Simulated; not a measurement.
The same ligand exchange along the group Mg, Zn, Cd.

Isolated molecules relaxed with PBE0-D4/def2-TZVP; ΔE leaves out vibrations. CCSD(T)/CBS adds triple-zeta CCSD(T) − MP2 to the extrapolated MP2 energy (def2 sets, frozen cores). This one scheme is used for every species. Functionals use def2-TZVPP. def2 core potentials past Kr. For Cd, Mg outer-core shells are correlated without core-valence functions, which leaves a few kJ/mol of doubt a bond. Scalar relativity is left out up to krypton. One conformer a species, not always the lowest.

| reaction | CCSD(T)/CBS(def2) (kJ/mol) |
| --- | --- |
| `C[S][Mg][NH2]` + HCl → `C[S][Mg][Cl]` + NH₃ | ? |
| `C[S][Zn][NH2]` + HCl → `C[S][Zn][Cl]` + NH₃ | -122 |
| `C[S][Cd][NH2]` + HCl → `C[S][Cd][Cl]` + NH₃ | -136 |

Q: Fill in the missing values. (An estimate is asked.)

A: Computed: `C[S][Mg][NH2]` + HCl → `C[S][Mg][Cl]` + NH₃: -143.2 kJ/mol.

Largest T1 diagnostic: 0.014, for `C[S][Zn][NH2]`.

Wall times of runs on species here: PBE0-D4/def2-TZVP vibrational analysis (8 runs), 1.5 s to 3.4 min each. They ran on 2 to 4 threads of various AMD EPYC, Arm Neoverse and Intel Xeon processors (where recorded). Some shared hosts; development build.
